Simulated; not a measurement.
Reactions of AsGaH₅N, SMILES `[NH2][GaH][AsH2]`.

Isolated molecules relaxed with PBE0-D4/def2-TZVP; ΔE leaves out vibrations. CCSD(T)/CBS is the MP2 limit (def2-TZVPP, def2-QZVPP) plus CCSD(T) − MP2 in def2-TZVPP, frozen cores. This one scheme is used for every species. Open shells (•) are unrestricted, without spin–orbit coupling. def2 core potentials past Kr. For As, Ga, Se, Sn outer-core shells are correlated without core-valence functions, which leaves a few kJ/mol of doubt a bond. Scalar relativity is left out up to krypton. One conformer a species, not always the lowest.

Problem. Order these by ΔE at CCSD(T)/CBS, lowest first. (Estimate.)
A. `[NH2][GaH][AsH2]` → `[AsH2]`• + `[NH2][GaH]`•
B. `[NH2][GaH][AsH2]` + NH₃ → `N[AsH2]` + `[NH2][GaH2]`
C. `[NH2][GaH][AsH2]` + `O[SiH2]O` → `[NH2][GaH][O][SiH2]O` + `[AsH3]`
D. `[NH2][GaH][AsH2]` + `[NH2][SnH3]` → `[NH2][GaH][NH][SnH3]` + `[AsH3]`
E. `[NH2][GaH][AsH2]` + `[AlH3]` → `[NH2][GaH][AlH2]` + `[AsH3]`
F. `[NH2][GaH][AsH2]` + CH₃OH → `CO[AsH2]` + `[NH2][GaH2]`
G. `[NH2][GaH][AsH2]` + `CCO` → `O[AsH2]` + `C[CH2][GaH][NH2]`
H. `[NH2][GaH][AsH2]` + H₂Se → `[NH2][GaH][SeH]` + `[AsH3]`

Solution. H (-10.9 kcal/mol), C (-4.9 kcal/mol), D (+1.0 kcal/mol), G (+7.3 kcal/mol), E (+9.2 kcal/mol), F (+21.2 kcal/mol), B (+26.1 kcal/mol), A (+70.3 kcal/mol).

Largest T1 diagnostic: 0.016, for `[NH2][GaH]`•.

Wall times of runs on species here (3 to 12 atoms): PBE0-D4/def2-TZVPP single point (20 runs), 0.35 to 4.2 s each; PBE0-D4/def2-TZVP vibrational analysis (19 runs), 4.5 s to 3.4 min each. They ran on 2 to 4 threads of various AMD EPYC, Arm Neoverse and Intel Xeon processors (where recorded). Some hosts were shared with other jobs. The program was a development build.
